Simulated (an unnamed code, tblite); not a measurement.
Cost and result up the ladder for RhCl tetraphenylporphyrin (C44H28ClN4Rh) (78 atoms). Total charge 0; singlet. Geometry: PBE-D4/def2-SVP.

```xyz
78

C     4.524    1.200   -6.210
C     3.681    2.225   -5.754
C     2.862    2.016   -4.634
C     2.878    0.780   -3.958
C     3.727   -0.245   -4.422
C     4.546   -0.035   -5.542
C     2.003    0.560   -2.765
C     2.524    0.885   -1.503
C     3.853    1.414   -1.286
C     3.995    1.591    0.065
C     2.753    1.171    0.678
N     1.862    0.763   -0.296
C     2.511    1.193    2.060
C     3.606    1.684    2.953
C     3.697    3.052    3.280
C     4.724    3.516    4.115
C     5.671    2.618    4.632
C     5.587    1.254    4.311
C     4.560    0.789    3.476
C     1.307    0.793    2.660
C     1.061    0.824    4.086
C    -0.209    0.351    4.281
C    -0.744    0.030    2.976
N     0.188    0.324    1.999
C    -2.028   -0.495    2.759
C    -2.896   -0.730    3.954
C    -2.874   -1.970    4.623
C    -3.691   -2.186    5.743
C    -4.538   -1.167    6.206
C    -4.566    0.071    5.545
C    -3.749    0.289    4.425
C    -2.555   -0.803    1.496
C    -3.882   -1.338    1.279
C    -4.025   -1.514   -0.072
C    -2.785   -1.088   -0.685
N    -1.909   -0.640    0.285
C    -2.537   -1.126   -2.066
C    -3.625   -1.635   -2.957
C    -3.704   -3.004   -3.281
C    -4.727   -3.477   -4.117
C    -5.682   -2.589   -4.636
C    -5.610   -1.224   -4.316
C    -4.588   -0.749   -3.481
C    -1.339   -0.710   -2.667
C    -1.092   -0.746   -4.093
C     0.179   -0.273   -4.288
C     0.713    0.053   -2.984
N    -0.235   -0.201   -2.010
H     5.167    1.364   -7.089
H     3.660    3.195   -6.274
H     2.199    2.817   -4.273
H     3.739   -1.211   -3.894
H     5.205   -0.842   -5.895
H     4.577    1.621   -2.080
H     4.861    1.974    0.615
H     2.952    3.752    2.872
H     4.785    4.587    4.363
H     6.477    2.983    5.288
H     6.327    0.546    4.714
H     4.489   -0.280    3.221
H     1.782    1.171    4.833
H    -0.753    0.227    5.224
H    -2.208   -2.765    4.256
H    -3.666   -3.159    6.258
H    -5.179   -1.338    7.085
H    -5.228    0.874    5.903
H    -3.768    1.257    3.903
H    -4.606   -1.545    2.074
H    -4.890   -1.897   -0.622
H    -2.952   -3.696   -2.871
H    -4.778   -4.549   -4.364
H    -6.484   -2.962   -5.291
H    -6.356   -0.523   -4.720
H    -4.528    0.320   -3.228
H    -1.814   -1.091   -4.840
H     0.722   -0.148   -5.231
Rh    0.013   -0.034    0.003
Cl    0.832   -2.155    0.196
```

The unnamed code on 4 threads of AMD EPYC 7R13 on a shared host and a share (37 GiB) of an NVIDIA H100 80GB HBM3; xTB runs through tblite on one thread. Times are rough, summed over both states, and most runs start from the orbitals of an earlier one. PBE0-D4/def2-SVP serves as the yardstick here, not as an exact answer. The other state is a doublet.

In the def2 sets Rh takes a core potential; there is no spin–orbit coupling. The xTB rows come from tblite. Single mean-field runs in def2-SVP are fitted with def2-universal-jkfit. HOMO above LUMO, or a gap near zero within one spin, warns that the state may not be the lowest or that an electron is smeared out.

Raw xTB energies of ions are shifted by several eV.

```tsv
level	functions	vertical IE (eV)	difference from PBE0-D4/def2-SVP (eV)	remarks
PBE0-D4/def2-SVP	861	6.77	0.00	–
GFN1-xTB	266	12.33	5.56	–
PBE-D4/def2-SVP (with forces)	861	6.63	-0.14	gap within one spin near zero (+1 doublet)
GFN2-xTB	238	11.43	4.66	–
r2SCAN-D4/def2-SVP (with forces)	861	6.74	-0.03	gap within one spin near zero (+1 doublet)
```

Question: Estimate how long each takes.

Answer: r2SCAN-D4/def2-SVP (with forces) 40 s; PBE0-D4/def2-SVP 45 s; PBE-D4/def2-SVP (with forces) 52 s. On shared hardware such times vary by a factor of up to 3.
